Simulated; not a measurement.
`O=C([SiH3])[SeH]` + `[OH][Al]([OH])[OH]` → `[OH][Al]([OH])[O][SiH3]` + `O=C[SeH]`  (ligand exchange at the Si–C bond)

Calculated with an electronic-structure code (gas phase, PBE0-D4/def2-TZVP geometries, no zero-point term in ΔE). CBS: MP2 limit from def2 TZ/QZ plus the TZ coupled-cluster correction, frozen cores. This one scheme is used for every species. Functionals use def2-TZVPP. B3LYP here is the variant with VWN-RPA as its local correlation; programs differ in this. For Se outer-core shells are correlated without core-valence functions, which leaves a few kJ/mol of doubt a bond. Scalar relativity is left out up to krypton. One conformer a species, not always the lowest.

`O=C([SiH3])[SeH]`:

Z-matrix (Å, degrees):
```
Si
C 1 1.926
H 1 1.482 2 107.0
H 1 1.483 2 110.7 3 120.9
H 1 1.482 2 106.9 3 -118.6
Se 2 1.957 1 119.3 3 -124.0
O 2 1.196 1 121.1 3 56.4
H 6 1.467 2 94.3 1 0.8
```

`[OH][Al]([OH])[OH]`:

Cartesian coordinates in Å:
```
O -0.500 -1.312 -0.938
Al 0.000 0.000 0.000
O -1.146 0.974 0.769
O 1.646 0.338 0.170
H -1.422 -1.535 -1.058
H -0.902 1.724 1.308
H 2.324 -0.189 -0.250
```

`[OH][Al]([OH])[O][SiH3]`:

Z-matrix (Å, degrees):
```
Si
O 1 1.624
H 1 1.487 2 110.4
H 1 1.487 2 109.5 3 -119.6
H 1 1.487 2 110.7 3 120.6
Al 2 1.675 1 162.6 3 -69.6
O 6 1.688 2 121.6 1 179.7
O 6 1.685 2 118.9 1 -0.3
H 7 0.955 6 123.0 2 0.0
H 8 0.956 6 122.0 2 -179.9
```

`O=C[SeH]`:

Z-matrix (Å, degrees):
```
C
O 1 1.189
Se 1 1.928 2 123.0
H 1 1.105 2 124.0 3 -180.0
H 3 1.469 1 93.4 2 179.9
```

| level | ΔE (kcal/mol) | difference from CCSD(T)/CBS |
| --- | --- | --- |
| r2SCAN-D4 | -26.9 | 0.3 |
| PBE0-D4 | -25.8 | 1.4 |
| B3LYP-D4 | -27.4 | -0.2 |
| B2PLYP | -28.5 | -1.3 |
| PBE | -23.6 | 3.6 |
| r2SCAN | -26.9 | 0.3 |
| PBE0 | -26.2 | 1.0 |
| B3LYP | -28.3 | -1.1 |
| HF/def2-TZVPP | -35.5 | -8.3 |
| MP2/def2-TZVPP | -28.2 | -1.0 |
| CCSD(T)/def2-TZVPP | -27.9 | -0.7 |
| MP2/def2-QZVPP | -27.9 | -0.7 |
| SCS-MP2/def2-QZVPP | -29.3 | -2.1 |
| HF/CBS(def2) | -36.0 | -8.8 |
| MP2/CBS(def2) | -27.5 | -0.3 |
| CCSD/CBS(def2) | -28.6 | -1.4 |
| CCSD(T)/CBS | -27.2 | 0 |

Largest T1 diagnostic among the species: 0.015.

The D4 term adds +0.9 kcal/mol with B3LYP and +0.4 kcal/mol with PBE0; it sums over pairs of atoms, weighted by their polarisabilities, and B3LYP, whose exchange is more repulsive, gets the larger term. In def2-TZVPP, CCSD(T) changes the Hartree–Fock value by +7.6 kcal/mol (the triples alone add +1.5 kcal/mol) and MP2 changes it by +7.3 kcal/mol. From PBE to PBE0 (25 % exact exchange), in def2-TZVPP and without D4, ΔE moves by −2.7 kcal/mol.

CCSD(T)/CBS has its own doubt, a few kJ/mol and more with outer-core shells, so smaller differences from it don't rank the levels.

Wall times of runs on species here (5 to 10 atoms): PBE0-D4/def2-TZVPP single point (4 runs), 1.6 to 4.4 s each on 2 to 4 threads; B3LYP-D4/def2-TZVPP single point (4 runs), 1.4 to 6.5 s each on 2 to 4 threads; MP2/def2-QZVPP single point (3 runs), 6 to 16 s each on 2 to 4 threads; PBE0-D4/def2-TZVP relaxation (4 runs), 7.5 to 23 s each on 2 to 4 threads, plus one NVIDIA H100 GPU for one of the runs; CCSD(T)/def2-QZVPP single point, 27 s on one NVIDIA H100 GPU, with 2 threads; PBE0-D4/def2-TZVP vibrational analysis (2 runs), 31 to 69 s each on 2 to 4 threads. They ran on various AMD EPYC, Arm Neoverse and Intel Xeon processors. The hosts and some GPUs were shared, so the times are rough. The program was a development build.
